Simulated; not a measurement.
The structure below was handed to an optimiser as a first guess. Mo(O)F3 (intended: SMILES [O]=[Mo]([F])([F])[F]), all coordinates scaled by 1.25.

```xyz
5

Mo     0.0890    -0.0768    -0.0951
O      1.4448     0.0049    -1.6056
F      1.4226    -0.3894     1.6122
F     -1.7218    -0.5811    -1.2118
F     -1.2346     1.0424     1.3003
```
Charge 0, spin multiplicity 2.

### Question
Describe the outcome of relaxing it with B3LYP (VWN5)/def2-TZVP with def2 ECPs, unrestricted.

### Answer
After 14 energy evaluations the energy has fallen by 591.5 kJ/mol and the intended bonds are there. The end point (Cs): minimum.

Final geometry:
```xyz
5

Mo     0.0392     0.1515    -0.0539
O      1.1103     0.5195    -1.2706
F      0.8860    -1.0069     1.1375
F     -1.1525    -1.1318    -0.6952
F     -0.8831     1.4677     0.8823
```

At the end point <S²> = 0.75. Spin–orbit coupling is left out, which matters for heavy atoms. The multiplicity was held at 2; other spin states were not compared, and one may lie lower. Bonds are judged by distance (1.2 times the sum of covalent radii, 1.32 for bridging hydrogen, 1.5 where pieces are held stiffly; atoms across a flat four-ring of two O, N, S or halogen bridges, and doubly bridged s-block atoms, are not joined).
